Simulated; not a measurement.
Input (PBE-QIDH/def2-TZVPD):

Input:
```yaml
crystal:
  periodic: [false, false, false]
  atoms:
    - {symbol: C, position_ang: [-2.40749382, 0.60762864, 0.39750895]}
    - {symbol: C, position_ang: [-1.03145716, 0.14057155, -0.02906301]}
    - {symbol: C, position_ang: [0.04911003, 0.43526672, 1.01927964]}
    - {symbol: C, position_ang: [1.42849429, 0.08156540, 0.61439705]}
    - {symbol: Cl, position_ang: [2.19714696, 1.01010182, -0.60745327]}
    - {symbol: Cl, position_ang: [-1.07336605, -1.65078014, -0.36422628]}
    - {symbol: H, position_ang: [-2.39592804, 1.69032587, 0.54590849]}
    - {symbol: H, position_ang: [-3.15174643, 0.37143327, -0.36155315]}
    - {symbol: H, position_ang: [-2.70597703, 0.13323149, 1.33327430]}
    - {symbol: H, position_ang: [-0.74681142, 0.58626009, -0.98012151]}
    - {symbol: H, position_ang: [-0.19886865, -0.10220012, 1.93792142]}
    - {symbol: H, position_ang: [-0.00774642, 1.50769419, 1.23799819]}
    - {symbol: H, position_ang: [1.87088274, -0.88540728, 0.79238894]}
basis:
  gaussian:
    orbitals: def2-TZVPD
hamiltonian:
  xc: {name: PBE-QIDH}
magnetization: {spin_polarized: true, initial_magnetization: 1}
correlation: {electrons: outside_noble_gas}
```

Output:

```
Functional definition: PBE-QIDH
integrals: 0.95 GiB planned
2016 factors; integrals over basis functions are off by at most 9.5e-4 eV
0.44 GiB of the device are held for the grids
1.84 GiB of device memory are held for the factors and their scratch space
mean field: 3.36 GiB planned
mean field evaluation 1: about -29275.4874 eV, gradient 2.7e1 eV
mean field evaluation 2: about -29275.5764 eV, gradient 2.7e1 eV
mean field evaluation 4: about -29279.4370 eV, gradient 3.4e0 eV
mean field evaluation 8: about -29279.5306 eV, gradient 4.4e-1 eV
mean field evaluation 16: about -29279.5342 eV, gradient 2.1e-3 eV
mean field -29279.53424114 eV, -1076.0030369808 hartree, gradient 4.6e-6 eV, S^2 0.760920; 0 other end points of the search recorded, 0 dependent functions left out
14 core orbitals not correlated
reference -29279.53426445 eV, -1076.0030378374 hartree; 19, 18 occupied and 270, 271 virtual orbitals, 2016 factors
second order -31.47052172 eV of doubles, -0.00000000 eV of singles
Total energy: -29290.02443836 eV, -1076.3885446179 hartree
```

It need not be the lowest isomer of its formula.
